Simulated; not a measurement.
The iron ion Fe3+, configuration [Ne] 3s1 3p6 3d5 4d1 (not the ground configuration).

Calculated with a radial shooting solver on a logarithmic mesh with Libxc functionals: non-relativistic Kohn-Sham, LDA (Slater exchange, Perdew-Wang correlation), spin-polarised, spherical densities, point nucleus; open shells are filled with parallel spins first.

Energy parts (hartree):
part                       energy
total                 -1254.95616
kinetic                1253.57745
electron-nucleus      -2947.95532
Hartree                 491.01106
exchange-correlation    -51.58935

Orbitals (lengths in bohr, moments of r in powers of bohr; <r^-3> diverges for s and p1/2; r(max) is where P^2 peaks):
| orbital | occ. | eigenvalue (hartree) | <r> | r(max) | <r^-3> |
|---|---|---|---|---|---|
| 1s up | 1 | -256.2447 | 0.05924 | 0.03902 | - |
| 1s down | 1 | -256.2190 | 0.05924 | 0.03902 | - |
| 2s up | 1 | -31.56017 | 0.2709 | 0.2257 | - |
| 2s down | 1 | -31.41533 | 0.2702 | 0.2255 | - |
| 2p up | 3 | -27.54058 | 0.2372 | 0.1810 | 462.2 |
| 2p down | 3 | -27.42531 | 0.2365 | 0.1807 | 464.6 |
| 3s up | 1 | -5.29263 | 0.8020 | 0.7025 | - |
| 3s down | 0 | -4.99335 | 0.8095 | 0.7049 | - |
| 3p up | 3 | -4.09972 | 0.8291 | 0.7059 | 62.19 |
| 3p down | 3 | -3.80856 | 0.8406 | 0.7096 | 60.25 |
| 3d up | 5 | -2.12874 | 0.9085 | 0.6682 | 6.471 |
| 3d down | 0 | -1.85402 | 0.9470 | 0.6796 | 6.129 |
| 4d up | 1 | -0.68384 | 3.130 | 2.833 | 0.7431 |
| 4d down | 0 | -0.60627 | 3.345 | 3.004 | 0.6889 |

The highest occupied level is 4d up at -18.608 eV. The configuration is held as typed, so some empty levels lie below it. Summed over all electrons, <r^2> = 22.47 bohr^2, which gives a Langevin (diamagnetic) susceptibility term of -17.8 x 10^-6 cm^3/mol. Virial ratio -V/T = 2.00110. The spin density at the nucleus is 72.35 e/bohr^3 (1s 0.38, 2s -2.45, 3s 74.42), a Fermi contact field of 3.79e+03 T. The electron density at the nucleus is 1.179e+04 e/bohr^3. Spin moment in Bohr magnetons: 7.

Run on one thread of a shared host, so times are rough (Arm Neoverse V2): 0.1 s of CPU time, 0.1 s wall, 14 iterations on 2476 mesh points.
